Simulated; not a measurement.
Geometry optimisation, RHF/STO-3G.

Input file:

```yaml
crystal:
  periodic: [false, false, false]
  atoms:
    - { symbol: "N", position_ang: [-1.7548, 1.1917, 1.0585] }
    - { symbol: C, position_ang: [-0.9743, 0.2422, 0.7346] }
    - { symbol: C, position_ang: [-0.9397, -1.0304, 0.4838] }
    - { symbol: Si, position_ang: [0.7677, -0.2277, 0.4678] }
    - { symbol: Si, position_ang: [1.5829, -0.1669, -1.6137] }
    - { symbol: H, position_ang: [-2.7148, 0.9332, 1.3677] }
    - { symbol: H, position_ang: [-1.383, 1.9568, 1.6535] }
    - { symbol: H, position_ang: [-1.473, -1.8905, 0.4216] }
    - { symbol: H, position_ang: [1.5085, -0.644, 1.6881] }
    - { symbol: H, position_ang: [2.9108, 0.5164, -1.5513] }
    - { symbol: H, position_ang: [1.7946, -1.5257, -2.1242] }
    - { symbol: H, position_ang: [0.7522, 0.5896, -2.5524] }
basis:
  gaussian: { orbitals: STO-3G }
hamiltonian:
  xc: hf
relax:
  f_tol: 0.02
  max_steps: 40
scf:
  lower_state_search: "off"
output:
  orbitals: {}
```

Run as:

```bash
$ dft run input.yaml --threads 1 --pin off --max-ram 2048MiB --backend cpu --events-out ev --progress --plain --runs-dir out
```

Where does it end, and by what steps?

The forces met the threshold. The force dipped under the threshold on the way, but the program's further checks kept it going. Limits of this set-up: minimal basis. After 18 steps the energy has fallen by 1.498 eV; H11 moved furthest, 0.67 Å.

| step | energy less start (eV) | largest force component (eV/Å) | accepted |
| --- | --- | --- | --- |
| 0 | 0.0000 | 7.840 | yes |
| 1 | -1.2371 | 1.748 | yes |
| 2 | -1.4140 | 0.702 | yes |
| 3 | -1.4055 | 1.048 | no |
| 4 | -1.4830 | 0.208 | yes |
| 5 | -1.4890 | 0.308 | yes |
| 6 | -1.4909 | 0.085 | yes |
| 7 | -1.4931 | 0.033 | yes |
| 8 | -1.4942 | 0.025 | yes |
| 9 | -1.4946 | 0.099 | yes |
| 10 | -1.4952 | 0.066 | yes |
| 11 | -1.4959 | 0.010 | yes |
| 12 | -1.4965 | 0.074 | yes |
| 13 | -1.4969 | 0.041 | yes |
| 14 | -1.4972 | 0.036 | yes |
| 15 | -1.4974 | 0.036 | yes |
| 16 | -1.4975 | 0.031 | yes |
| 17 | -1.4976 | 0.024 | yes |
| 18 | -1.4976 | 0.008 | yes |

```xyz
12
Properties=species:S:1:pos:R:3
N -1.753 1.339 1.080
C -0.926 0.216 0.784
C -1.051 -1.057 0.506
Si 0.635 -0.525 0.344
Si 1.668 -0.174 -1.618
H -2.636 1.042 1.520
H -1.284 1.985 1.730
H -1.833 -1.793 0.448
H 1.533 -0.801 1.418
H 2.568 0.926 -1.525
H 2.424 -1.319 -1.999
H 0.732 0.105 -2.653
```

Whether the end is a true minimum wasn't checked by a vibrational analysis.

Run time: 63 s on 1 thread of Intel(R) Xeon(R) Processor @ 2.50GHz (Skylake/Cascade Lake), on a shared host, peak memory 0.12 GiB.
